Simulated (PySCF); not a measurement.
Input for PySCF:
```python
from pyscf import gto, scf

mol = gto.Mole()
mol.atom = '''
    C    -0.987909    0.718684   -0.179883
    C     0.340593    1.135880   -0.136586
    C     1.219633   -0.029785    0.098999
    C     0.258634   -1.150514    0.185226
    C    -1.037660   -0.669217    0.015466
    H    -1.840432    1.357167   -0.337740
    H     0.692089    2.148207   -0.254592
    H     1.826716    0.076291    1.007253
    H     1.959306   -0.168751   -0.699937
    H     0.537003   -2.178223    0.354359
    H    -1.934426   -1.264980    0.031330
'''
mol.basis = '6-31g*'
mol.charge = 1
mol.spin = 1
mol.verbose = 4
mol.build()

mf = scf.UHF(mol)
mf.kernel()
```

Problem. Predict the Mulliken (on the basis functions themselves) charges in atom order from HF/6-31G* (PySCF).

Solution. C1 -0.13, C2 -0.07, C3 -0.46, C4 -0.07, C5 -0.13, H6 0.32, H7 0.32, H8 0.29, H9 0.29, H10 0.32, H11 0.32

Problem. Predict the nuclear repulsion energy from HF/6-31G*.

Solution. 157.0587 Eh

Problem. Predict the total energy from HF/6-31G*.

Solution. -192.5406 Eh

Problem. What is the computed number of basis functions (HF/6-31G*)?

Solution. 82

Problem. What is the computed HOMO energy (HF/6-31G*)?

Solution. -16.04 eV

These values belong to the state on which the SCF converged, which isn't shown to be the lowest.
